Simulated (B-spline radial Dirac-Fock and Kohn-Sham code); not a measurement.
**U: non-radiative channels of the 4f7/2 vacancy**

System: neutral uranium, [Rn] 5f4 7s2 (not the ground configuration).

Model: independent-particle radiative and Coulomb Auger rates from relativistic LDA hole-state orbitals, with Dirac-Fock energies. Program: a B-spline atomic structure program. Kinetic energies are configuration averages from the vacuum level; the two-hole energies are estimated from single-hole states.

```
transition  kinetic energy (eV)  width (meV)  share (%)
   N7-O2O5                 4.08         4.95        1.6
   N7-O1O7                38.14         16.0        5.2
   N7-O3O4                50.34         25.7        8.4
   N7-O3O5                59.74         69.9       22.9
   N7-O2O7                104.7         15.9        5.2
   N7-O3P1                109.5         5.01        1.6
   N7-O3P3                140.9         5.14        1.7
   N7-O3O7                158.7         29.0        9.5
   N7-O4O5                159.0         13.1        4.3
   N7-O5O5                167.3         10.0        3.3
   N7-O5P3                249.1         5.95        1.9
   N7-O4O7                259.1         24.8        8.1
   N7-O5O6                266.4         4.28        1.4
   N7-O5O7                267.6         35.4       11.6
   N7-O6O7                365.0         4.42        1.4
   N7-O7O7                365.7         4.60        1.5
```

The listed channels hold 90 % of the non-radiative rate. Summed by principal shells, of 0.306 eV in all: NOO 86.7 %, NOP 12.5 %, NOQ 0.5 %.

Values without a named source are computed, but for edge energies of neutral atoms, which are taken from tables.
